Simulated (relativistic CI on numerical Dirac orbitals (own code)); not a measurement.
## Line list: Forbidden lines, Rf⁵⁵⁺

These numbers are calculated, not measured: Dirac-Coulomb-Breit CI, KLI orbitals optimised for each configuration, QED by a radiative potential, unscaled Slater integrals (own radial code, finite nucleus).

Configuration list (outside the closed core [Ar] 3d10): 4s2.4p6.4d10.4f3, 4s2.4p6.4d9.4f4, 4s2.4p5.4d10.4f4, 4s2.4p6.4d10.4f2.5s, 4s2.4p6.4d10.4f2.5p, 4s2.4p6.4d10.4f.5s2, 4s.4p6.4d10.4f4, 4s2.4p6.4d9.4f3.5s, 4s2.4p6.4d10.4f.5s.5p, 4s2.4p6.4d10.4f2.5d, 4s2.4p6.4d9.4f2.5s2, 4s2.4p6.4d10.4f2.6s, 4s.4p6.4d10.4f2.5s2. Levels of other configurations are missing.

| λ vac (nm) | Lower | Upper | Type | A (s⁻¹) | E lower (eV) | E upper (eV) |
| --- | --- | --- | --- | --- | --- | --- |
| 33.251 | 4s2.4p6.4d10.4f3 4I°_11/2 [4] | 4s2.4p6.4d10.4f3 2H°_11/2 [21] | M1 | 5.31e+04 | 27.2545 | 64.5419 |
| 34.321 | 4s2.4p6.4d10.4f3 4I°_9/2 [1] | 4s2.4p6.4d10.4f3 2G°_7/2 [9] | M1 | 4.46e+04 | 0.0000 | 36.1246 |
| 36.665 | 4s2.4p6.4d10.4f3 2D°_3/2 [2] | 4s2.4p6.4d10.4f3 4D°_5/2 [12] | M1 | 8.08e+04 | 9.4641 | 43.2797 |
| 38.148 | 4s2.4p6.4d10.4f3 2G°_9/2 [5] | 4s2.4p6.4d10.4f3 2H°_11/2 [21] | M1 | 1.48e+05 | 32.0413 | 64.5419 |
| 38.695 | 4s2.4p6.4d10.4f3 4I°_9/2 [1] | 4s2.4p6.4d10.4f3 2G°_9/2 [5] | M1 | 1.85e+05 | 0.0000 | 32.0413 |
| 39.852 | 4s2.4p6.4d10.4f3 2G°_9/2 [5] | 4s2.4p6.4d10.4f3 2H°_9/2 [19] | M1 | 2.69e+05 | 32.0413 | 63.1524 |
| 40.002 | 4s2.4p6.4d10.4f3 4I°_11/2 [4] | 4s2.4p6.4d10.4f3 4I°_13/2 [17] | M1 | 4.44e+05 | 27.2545 | 58.2486 |
| 41.129 | 4s2.4p6.4d10.4f3 4S°_3/2 [8] | 4s2.4p6.4d10.4f3 4S°_3/2 [23] | M1 | 3.02e+05 | 36.1199 | 66.2654 |
| 42.393 | 4s2.4p6.4d10.4f3 4F°_5/2 [7] | 4s2.4p6.4d10.4f3 4F°_7/2 [22] | M1 | 2.21e+05 | 35.7392 | 64.9859 |
| 42.870 | 4s2.4p6.4d10.4f3 2K°_13/2 [6] | 4s2.4p6.4d10.4f3 4I°_15/2 [20] | M1 | 1.19e+05 | 35.3525 | 64.2733 |
| 43.064 | 4s2.4p6.4d10.4f3 4G°_7/2 [11] | 4s2.4p6.4d10.4f3 4G°_9/2 [25] | M1 | 2.45e+05 | 40.5602 | 69.3507 |
| 44.330 | 4s2.4p6.4d10.4f3 2I°_11/2 [15] | 4s2.4p6.4d10.4f3 2I°_11/2 [26] | M1 | 1.27e+05 | 43.5202 | 71.4889 |
| 44.769 | 4s2.4p6.4d10.4f3 4G°_5/2 [3] | 4s2.4p6.4d10.4f3 4D°_5/2 [12] | M1 | 1.14e+05 | 15.5852 | 43.2797 |
| 45.491 | 4s2.4p6.4d10.4f3 4I°_9/2 [1] | 4s2.4p6.4d10.4f3 4I°_11/2 [4] | M1 | 3.06e+05 | 0.0000 | 27.2545 |
| 45.873 | 4s2.4p6.4d10.4f3 2G°_7/2 [9] | 4s2.4p6.4d10.4f3 2H°_9/2 [19] | M1 | 8.93e+04 | 36.1246 | 63.1524 |
| 46.513 | 4s2.4p6.4d10.4f3 2D°_3/2 [2] | 4s2.4p6.4d10.4f3 4S°_3/2 [8] | M1 | 1.47e+05 | 9.4641 | 36.1199 |
| 47.187 | 4s2.4p6.4d10.4f3 2D°_3/2 [2] | 4s2.4p6.4d10.4f3 4F°_5/2 [7] | M1 | 1.52e+05 | 9.4641 | 35.7392 |
| 49.643 | 4s2.4p6.4d10.4f3 4G°_5/2 [3] | 4s2.4p6.4d10.4f3 4G°_7/2 [11] | M1 | 1.97e+05 | 15.5852 | 40.5602 |
| 50.335 | 4s2.4p6.4d10.4f3 2L°_15/2 [10] | 4s2.4p6.4d10.4f3 4I°_15/2 [20] | M1 | 1.00e+05 | 39.6416 | 64.2733 |
| 54.151 | 4s2.4p6.4d10.4f3 2K°_13/2 [6] | 4s2.4p6.4d10.4f3 4I°_13/2 [17] | M1 | 4.23e+04 | 35.3525 | 58.2486 |

Terms are leading LS components. Brackets give the number of a level in order of energy, since labels repeat. The list gives strong lines, with weight on those to low levels, among the lowest 200 of 2977 levels, so that lines to higher ones, which can be the strongest, are missing. Levels whose partners in the same complex of configurations lie outside the list can be far off, and so can their lines. Rates are taken at the computed energies, electric ones in the length gauge.

At this charge energies of transitions that change n are usually good to better than 1 %, and those within a shell (Δn = 0) to a few per cent.

LS names give the leading component of a level, which can be under half, so a name can repeat, a term be missing and a line seem to break the LS rules.

Cost: the run behind this took 2.2 s of wall time on one thread (processor not recorded).
